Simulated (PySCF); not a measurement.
B(F)(Me)2(NH3) (C₂H₉BFN), SMILES CB(C)F.N (of its parts, which are bonded in the computed structure), neutral, multiplicity 1.

The structure is a stationary point at PBE-D3(BJ)/def2-SVP.

Computed with PBE-D3(BJ)/def2-SVP in PySCF 2.14.0.

Frequencies are harmonic and unscaled.

Computed harmonic wavenumbers and intensities:
```csv
mode,ν (cm⁻¹),IR (km/mol),moving atoms (share of kinetic energy)
1,156,0.2,H 99 %
2,184,0.1,H 97 %
3,201,0.8,H 96 %
4,245,3.6,"H 38 %, C 32 %, F 17 %, N 12 %"
5,250,10.0,"H 39 %, C 23 %, N 21 %, F 15 %"
6,308,6.7,"H 44 %, F 22 %, C 18 %, B 12 %"
7,356,5.8,"N 33 %, H 31 %, F 22 %, C 8 %"
8,368,0.1,"H 32 %, C 29 %, F 28 %, B 10 %"
9,507,15.7,"B 31 %, H 29 %, N 28 %, C 10 %"
10,678,3.8,"C 45 %, H 41 %"
11,679,3.6,"H 82 %, C 9 %, N 9 %"
12,757,1.3,"H 65 %, C 30 %"
13,764,17.2,"H 51 %, F 23 %, N 16 %"
14,815,0.7,"H 70 %, C 21 %"
15,824,10.0,"H 57 %, C 24 %, F 14 %"
16,952,119.0,"H 39 %, B 39 %, C 21 %"
17,1108,96.5,"B 58 %, H 35 %"
18,1148,141.0,"B 62 %, H 21 %, F 9 %"
19,1215,151.5,"H 82 %, N 17 %"
20,1276,44.2,"H 70 %, C 24 %"
21,1276,90.7,"H 59 %, C 29 %, B 11 %"
22,1385,0.7,H 96 %
23,1399,0.0,H 96 %
24,1401,0.4,H 96 %
25,1411,0.2,H 95 %
26,1558,15.4,H 95 %
27,1567,23.2,H 95 %
28,2941,37.9,H 97 %
29,2945,4.1,H 97 %
30,3019,22.5,"H 91 %, C 9 %"
31,3021,63.0,"H 91 %, C 9 %"
32,3042,3.1,"H 91 %, C 9 %"
33,3046,39.0,"H 91 %, C 9 %"
34,3363,2.2,H 98 %
35,3484,22.2,"H 92 %, N 8 %"
36,3504,27.8,"H 92 %, N 8 %"
```
